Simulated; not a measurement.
Results of a calculation; reference values are marked as such.
All-electron atom: Pa+ in [Rn] 5f2 7s2. Code: a radial shooting solver on a logarithmic mesh with Libxc functionals. Model: scalar-relativistic Kohn-Sham, PBE, spin-unpolarised, spherical densities, finite nucleus; Fermi nuclear charge, rms radius 5.6995 fm.

Local quantities along the radius. ELF = 1/(1 + alpha^2) is the electron localisation function; alpha = (tau - tau_W)/tau_unif compares the Pauli kinetic energy density with that of the uniform gas; r v_xc is r times the local exchange-correlation potential (hartree bohr); 4 pi r^2 rho is in e/bohr; s = |grad rho|/(2 (3 pi^2)^(1/3) rho^(4/3)) is the reduced gradient. tau is taken from the large components.

r (bohr)     ELF    alpha    r v_xc  4 pi r^2 rho       s
0.0005507  1.000  0.01747   -0.1343         9.202   1.285
0.0006463  1.000  0.01822   -0.1410         11.52   1.172
0.0007645  1.000  0.01918   -0.1491         14.52   1.069
0.0008972  1.000  0.02030   -0.1583         18.02  0.9829
0.001053   1.000  0.02167   -0.1693         22.27  0.9091
0.001245   0.999  0.02346   -0.1829         27.66  0.8431
0.001462   0.999  0.02559   -0.1980         33.78  0.7904
0.001715   0.999  0.02828   -0.2154         40.97  0.7467
0.002029   0.999  0.03191   -0.2359         49.71  0.7098
0.002381   0.999  0.03642   -0.2578         59.16  0.6827
0.002794   0.998  0.04238   -0.2817         69.62  0.6629
0.003305   0.997  0.05088   -0.3088         81.42  0.6499
0.003879   0.996  0.06214   -0.3361         93.01  0.6446
0.004588   0.994  0.07904   -0.3657         104.9  0.6466
0.005384   0.990   0.1027   -0.3942         115.2  0.6555
0.006319   0.981   0.1382   -0.4218         123.5  0.6709
0.007474   0.963   0.1964   -0.4489         129.2  0.6932
0.008771   0.925   0.2848   -0.4718         131.0  0.7174
0.01029    0.847   0.4249   -0.4909         129.3  0.7384
0.01218    0.701   0.6529   -0.5069         124.5  0.7438
0.01429    0.525   0.9516   -0.5189         119.0  0.7132
0.01677    0.387    1.260   -0.5301         115.4  0.6292
0.01984    0.335    1.409   -0.5508         117.0  0.4918
0.02328    0.381    1.275   -0.5971         125.7  0.3637
0.02732    0.504   0.9924   -0.6716         141.1  0.2912
0.03231    0.649   0.7359   -0.7587         160.2  0.2868
0.03792    0.731   0.6064   -0.8300         174.3  0.3304
0.0445     0.737   0.5980   -0.8786         178.0  0.3961
0.05264    0.646   0.7404   -0.9000         168.4  0.4598
0.06177    0.480    1.041   -0.8978         152.4  0.4692
0.07249    0.359    1.338   -0.8994         141.5  0.3815
0.08575    0.393    1.242   -0.9677         145.2  0.2449
0.1006     0.553   0.8983    -1.097         160.4  0.2042
0.119      0.690   0.6709    -1.209         171.1  0.2696
0.1397     0.688   0.6738    -1.243         160.6  0.3784
0.1639     0.523   0.9553    -1.201         132.6  0.4623
0.1939     0.318    1.463    -1.132         107.4  0.3846
0.2276     0.360    1.333    -1.210         105.4  0.1936
0.2671     0.583   0.8457    -1.389         117.9  0.1631
0.3159     0.713   0.6345    -1.506         120.7  0.2757
0.3707     0.675   0.6935    -1.483         100.7  0.4242
0.4351     0.489    1.022    -1.356         70.40  0.5446
0.5146     0.317    1.469    -1.220         47.70  0.4931
0.6039     0.405    1.213    -1.250         39.75  0.3384
0.7087     0.607   0.8052    -1.337         36.48  0.3434
0.8384     0.633   0.7614    -1.334         30.06  0.4660
0.9839     0.500    1.000    -1.247         21.84  0.5738
1.155      0.380    1.277    -1.157         15.32  0.5849
1.366      0.419    1.178    -1.133         11.36  0.5365
1.603      0.546   0.9112    -1.136         8.818  0.5800
1.881      0.579   0.8533    -1.087         6.333  0.7327
2.225      0.438    1.133   -0.9751         3.926  0.9443
2.611      0.256    1.706   -0.8595         2.324   1.080
3.089      0.206    1.962   -0.7848         1.412   1.068
3.625      0.341    1.391   -0.7675        0.9508   1.107
4.253      0.623   0.7773   -0.7171        0.6111   1.426
5.032      0.829   0.4545   -0.5886        0.3165   2.149
5.905      0.890   0.3520   -0.4990        0.1314   3.417
6.929      0.868   0.3899   -0.4248       0.04070   5.935
8.197      0.689   0.6714   -0.2956      0.008145   11.91
9.619      0.261    1.681   -0.1691      0.001161   26.14
11.29      0.026    6.122  -0.08072     0.0001050   65.88

On this mesh the ELF has minima near r = 0.020, 0.072, 0.19, 0.51, 1.2, 3.1 bohr, which separate the shells, and maxima near 0.044 (0.74), 0.12 (0.69), 0.32 (0.71), 0.84 (0.63), 1.9 (0.58), 5.9 (0.89).

Self-consistent cycle (total energy in hartree, residual of the potential): 1: -27184.27663, 1e+01; 2: -27190.23020, 7e+00; 3: -27190.68526, 1e+00; 4: -27190.37274, 1e-01; 5: -27190.38609, 2e-01; 6: -27190.38880, 5e-02; 7: -27190.38985, 3e-03; 8: -27190.38987, 6e-04; 9: -27190.38987, 1e-05; 10: -27190.38987, 4e-06; 11: -27190.38987, 3e-06; 12: -27190.38987, 2e-06; 13: -27190.38987, 4e-08; 14: -27190.38987, 2e-08; 15: -27190.38987, 9e-09.

Cost: the calculation behind this needed 0.2 s on one thread (processor not recorded).
